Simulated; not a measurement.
AlF$_{2}$ (SMILES [F][Al+][F]), charge +1, singlet, at a GFN2-xTB geometry (such geometries of metal compounds can be far from the true shape).

Input for the program:
Input:
```yaml
crystal:
  periodic: [false, false, false]
  atoms:
    - {symbol: Al, position_ang: [0.00000000, 0.00000000, 0.00000000]}
    - {symbol: F, position_ang: [0.00000000, 0.00000000, 1.61313589]}
    - {symbol: F, position_ang: [-0.00000000, -0.00000000, -1.61313589]}
basis:
  gaussian:
    orbitals: 3-21G.json
total_charge: 1
magnetization: {spin_polarized: false}
correlation: {method: ccsd_t, electrons: all}
```
The basis file holds 3-21G in the JSON format of the Basis Set Exchange.

What does this run give for the MP2 correlation energy, coupled-cluster correlation energy (without the perturbative part), number of basis functions, total energy, T1 diagnostic?


```yaml
MP2 correlation energy: -0.2788 Eh
coupled-cluster correlation energy (without the perturbative part): -0.2759 Eh
number_of_basis_functions: 31
total_energy: -438.4733 Eh
T1 diagnostic: 0.015
```
